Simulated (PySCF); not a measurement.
**Shieldings and the share of exact exchange**

Molecule: `[CH3][AlH2-][O+](C)CF`, C₃H₁₀AlFO.

Geometry:
| atom | x (Å) | y (Å) | z (Å) |
| --- | --- | --- | --- |
| C1 | 2.045 | 0.067 | -1.169 |
| Al2 | 1.280 | -0.726 | 0.472 |
| O3 | -0.653 | -0.041 | 0.370 |
| C4 | -1.791 | -0.872 | 0.147 |
| C5 | -0.894 | 1.330 | 0.350 |
| F6 | -1.221 | 1.728 | -0.901 |
| H7 | 1.276 | 0.623 | -1.734 |
| H8 | 2.445 | -0.697 | -1.857 |
| H9 | 2.863 | 0.776 | -0.960 |
| H10 | 0.886 | -2.282 | 0.490 |
| H11 | 1.646 | -0.028 | 1.873 |
| H12 | -2.522 | -0.719 | 0.957 |
| H13 | -2.242 | -0.635 | -0.826 |
| H14 | -1.428 | -1.906 | 0.157 |
| H15 | -1.734 | 1.570 | 1.025 |
| H16 | 0.037 | 1.819 | 0.671 |

GIAO shieldings (ppm, equivalent atoms averaged) in PySCF 2.14.0 with density-fitted response routines on the PBE0-D3(BJ)/def2-SVP geometry, basis pcSseg-1, gas phase, non-relativistic:

```tsv
functional	exact exchange (%)	σ(C5)	σ(C4)	σ(Al2)	σ(O3)
BLYP	0	66.2	113.7	356.6	250.3
BP86	0	71.2	118.0	357.1	256.3
PBE	0	71.6	118.8	356.3	255.5
B3LYP	20	73.6	118.8	370.2	262.6
PBE0	25	80.3	124.6	374.8	269.9
mPW1PW91	25	79.7	123.6	375.8	269.4
HF	100	99.6	136.0	427.7	299.5
```

Problem. Fit each shielding as a line in the percentage of exact exchange.

Solution. σ(C5) = 70.1 + 0.30 x (rms 2.3 ppm); σ(C4) = 117.2 + 0.19 x (rms 2.1 ppm); σ(Al2) = 356.8 + 0.71 x (rms 0.6 ppm); σ(O3) = 255.1 + 0.46 x (rms 2.6 ppm). The functionals also differ in their semilocal parts, which the line can't hold; Hartree–Fock has no correlation at all.

Problem. What does the line predict for BHandHLYP (50 %), and what does the run give?

Solution. σ(C5): 85.1 predicted, 83.5 computed; σ(C4): 126.7 predicted, 125.5 computed; σ(Al2): 392.3 predicted, 390.5 computed; σ(O3): 278.1 predicted, 277.7 computed ppm.

Cost: 8 timed runs behind this (inputs of 16 atoms) needed 7.2 to 23 s of wall time each (median 19 s), on one thread (processor not recorded). Of these: HF/pcSseg-1 NMR shielding, 7.2 s; B3LYP/pcSseg-1 NMR shielding, 16 s; mPW1PW91/pcSseg-1 NMR shielding, 16 s; BHandHLYP/pcSseg-1 NMR shielding, 22 s; BLYP/pcSseg-1 NMR shielding, 23 s; BP86/pcSseg-1 NMR shielding, 23 s. This isn't a like-for-like benchmark.
